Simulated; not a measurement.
`BN(C)[SiH2][SiH3]` + `NC(Cl)=[Se]` → `[SiH3]NC(Cl)=[Se]` + `BN(C)[SiH3]` at 600 K and 1 bar (cleavage of the Si–Si bond).

Calculated with an electronic-structure code (gas phase, PBE0-D4/def2-TZVP geometries, no zero-point term in ΔE). CBS: MP2 limit from def2 TZ/QZ plus the TZ coupled-cluster correction, frozen cores. For Se outer-core shells are correlated without core-valence functions, which leaves a few kJ/mol of doubt a bond. Scalar relativity is left out up to krypton. One conformer a species, not always the lowest.

```json
{"species": "`BN(C)[SiH2][SiH3]`", "CCSD(T)/CBS energy (Eh)": "-701.75815", "H − E (kJ/mol)": "365.9", "S (J/(mol·K))": "500.8"}
{"species": "`NC(Cl)=[Se]`", "CCSD(T)/CBS energy (Eh)": "-2954.42713", "H − E (kJ/mol)": "130.3", "S (J/(mol·K))": "366.5"}
{"species": "`[SiH3]NC(Cl)=[Se]`", "CCSD(T)/CBS energy (Eh)": "-3244.72566", "H − E (kJ/mol)": "189.4", "S (J/(mol·K))": "442.5"}
{"species": "`BN(C)[SiH3]`", "CCSD(T)/CBS energy (Eh)": "-411.47782", "H − E (kJ/mol)": "300.3", "S (J/(mol·K))": "413.5"}
```

H − E and S are ideal-gas, rigid-rotor, harmonic terms from PBE0-D4/def2-TZVP, for one conformer and one mirror image of each species. 1 Eh = 2625.50 kJ/mol, R = 8.31446 J/(mol·K).

Question: By hand: ΔE, ΔH, ΔS and ΔG.

Answer: ΔE = (-3244.72566) + (-411.47782) − (-701.75815) − (-2954.42713) = -0.01820 Eh = -47.8 kJ/mol. Δ(H − E) = 189.4 + 300.3 − 365.9 − 130.3 = -6.5, so ΔH = -54.3 kJ/mol. ΔS = 442.5 + 413.5 − 500.8 − 366.5 = -11.3 J/(mol·K). ΔG = -54.3 − 600 × (-11.3)/1000 = -47.5 kJ/mol.

Question: By hand: the equilibrium constant, and the temperature at which ΔG would vanish if ΔH and ΔS stayed fixed.

Answer: log₁₀ K = −ΔG/(RT ln 10) = 4.1. ΔG = 0 at ΔH/ΔS = 4805 K, far beyond where these terms or the molecules hold.

The number of gas molecules stays the same, so ΔS is small and ΔH decides. A doubt of 5 kJ/mol in ΔE shifts log₁₀ K by 0.4 here. Other conformers and mirror images would add mixing entropy, several J/(mol·K) or more a flexible species. Modes under 60 cm⁻¹, often nearly free rotors, make the harmonic entropy too high. These are equilibria of isolated gas molecules and say nothing of rates. Largest T1 diagnostic: 0.016 (customary marks: 0.02 for closed shells, 0.045 for open ones).

Wall-clock times of runs on species here (6 to 15 atoms): PBE0-D4/def2-TZVP relaxation (4 runs), 26 to 52 s each; PBE0-D4/def2-TZVP vibrational analysis (4 runs), 84 s to 4.5 min each. They ran on 2 to 4 threads of AMD EPYC 7B13 or Arm Neoverse V1 (where recorded). Some hosts were shared with other jobs. The program was a development build.
